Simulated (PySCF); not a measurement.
# What settings do to a single point of [Tl(CCH)2]−

The sound run of [Tl(CCH)2]− (singlet) uses PySCF 2.14.0, RKS PBE0, Tl def2-SVP with ECP60, C def2-SVP, H def2-SVP; non-relativistic Hamiltonian with scalar-relativistic core potentials where named; density fitting; no spin-orbit coupling, grid (50, 194), threshold 1e-8 Eh and 55 cycles, at the relaxed geometry:

```xyz
7

Tl   -0.4019   -1.8898    0.0000
C    -0.0627   -0.2949    1.7893
C     0.0680    0.3198    2.8499
H     0.1879    0.8835    3.7588
C    -0.0627   -0.2949   -1.7893
C     0.0680    0.3198   -2.8499
H     0.1879    0.8835   -3.7588
```

There Tl1 has a Mulliken charge of 0.06 e and the dipole about the centre of mass is 4.29 D. Each run below changes one thing and starts from free metal ions and neutral atoms unless it says otherwise; with 55 cycles, smearing, a level shift and second-order steps follow where DIIS fails, and their cycles count. Energy shifts count from the sound run.

```tsv
change	outcome	cycles	energy shift (eV)	largest force component (eV/Å)	charge on Tl1 (e)	dipole about the centre of mass (D)
start from the bare core Hamiltonian, limit 80 cycles	converged	14	0.0000	0.02	0.06	4.29
threshold 1e-05	converged	8	0.0000	0.02	0.07	4.29
grid (30, 86)	converged	11	0.0212	0.05	0.06	4.29
all coordinates × 1.12	converged	11	2.36	7.24	0.28	7.84
```

(1) How does the run with this change end: charge changed by -3, spin kept, limit 65 cycles?

Forces carry noise of the integration grid, about 0.01 to 0.03 eV/Å.

Answers

(1) outcome refused.

Cost: 6 of the runs behind this (PySCF; inputs of 7 atoms) needed 2 to 63 s of wall time each (median 3 s), on 2 threads of Arm Neoverse V2. The hosts were shared, so the times are rough.
